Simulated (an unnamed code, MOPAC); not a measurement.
Bi6O4(OH)4(CF3CO2)6, neutral singlet in the gas phase. In the def2 sets core potentials replace the inner electrons of Bi.

Cartesian coordinates (Å):
```xyz
60

Bi     2.8592     0.2232     0.2469
Bi     0.2449     2.8431     0.2779
Bi     0.2486     0.2004     2.8679
Bi    -2.4968     0.1072     0.1397
Bi     0.1217    -2.5120     0.1033
Bi     0.1136     0.1349    -2.4868
O      1.7387     1.7025     1.7537
H      2.3062     2.2677     2.3196
O      1.2851     1.2793    -0.8972
O      1.2878    -0.9435     1.2839
O      1.7086    -1.3771    -1.3953
H      2.0197    -2.0620    -2.0232
O     -0.9123     1.2617     1.3096
O     -1.3900     1.7136    -1.3467
H     -2.0117     2.0330    -2.0334
O     -1.3718    -1.4158     1.7127
H     -2.0629    -2.0378     2.0222
O     -0.9913    -0.9912    -0.9860
O      4.0195     2.3837    -0.0175
O      2.4062     4.0003     0.0051
C      3.5655     3.5466    -0.1976
C      4.5732     4.5680    -0.8092
F      4.4326     4.5525    -2.1586
F      5.8445     4.2505    -0.5170
F      4.3340     5.8172    -0.3773
O     -0.0103     3.9813     2.4470
O     -0.0290     2.3541     4.0499
C     -0.2023     3.5209     3.6066
C     -0.7579     4.5677     4.6209
F     -2.0214     4.8999     4.2641
F     -0.0088     5.6864     4.6071
F     -0.7879     4.0905     5.8744
O      2.4119    -0.0804     4.0235
O      4.0227    -0.0609     2.4043
C      3.5774    -0.2432     3.5704
C      4.6490    -0.6854     4.6153
F      5.3177     0.4040     5.0547
F      5.5382    -1.5332     4.0643
F      4.0875    -1.2926     5.6746
O     -3.6600    -2.0634     0.1683
O     -2.0539    -3.6496    -0.1539
C     -3.2203    -3.1797    -0.2303
C     -4.2800    -4.0733    -0.9423
F     -5.4286    -4.1024    -0.2366
F     -3.8503    -5.3323    -1.1060
F     -4.5414    -3.5455    -2.1577
O      0.1602    -3.6532    -2.0777
O     -0.1425    -2.0290    -3.6491
C     -0.2278    -3.1998    -3.1924
C     -0.9381    -4.2469    -4.1019
F     -2.1589    -4.5072    -3.5862
F     -0.2381    -5.3988    -4.1370
F     -1.0898    -3.8040    -5.3579
O     -2.0604     0.1908    -3.6429
O     -3.6445    -0.1250    -2.0335
C     -3.1794    -0.1987    -3.2020
C     -4.0838    -0.8945    -4.2632
F     -4.1092    -0.1812    -5.4072
F     -5.3431    -1.0479    -3.8305
F     -3.5696    -2.1136    -4.5341
```
Charge 0, spin multiplicity 1.

All levels are single points at this geometry (PBE-D3(BJ)/def2-SVP); Pople sets use spherical d functions. Orbital energies aren't observables, and empty levels follow the basis.

PM6 in MOPAC gives gap (eV) = 7.50.

Question: Estimate the gap (eV) from each of these levels: PBE-D3(BJ)/def2-SVP in the unnamed code; PBE0-D3(BJ)/def2-SVP in the unnamed code; AM1 in MOPAC; PM3 in MOPAC; PM7 in MOPAC.

Answer: 
| level | gap (eV) |
|---|---|
| PBE-D3(BJ)/def2-SVP in the unnamed code | 3.62 |
| PBE0-D3(BJ)/def2-SVP in the unnamed code | 5.80 |
| AM1 in MOPAC | 4.88 |
| PM3 in MOPAC | 7.62 |
| PM7 in MOPAC | 5.83 |
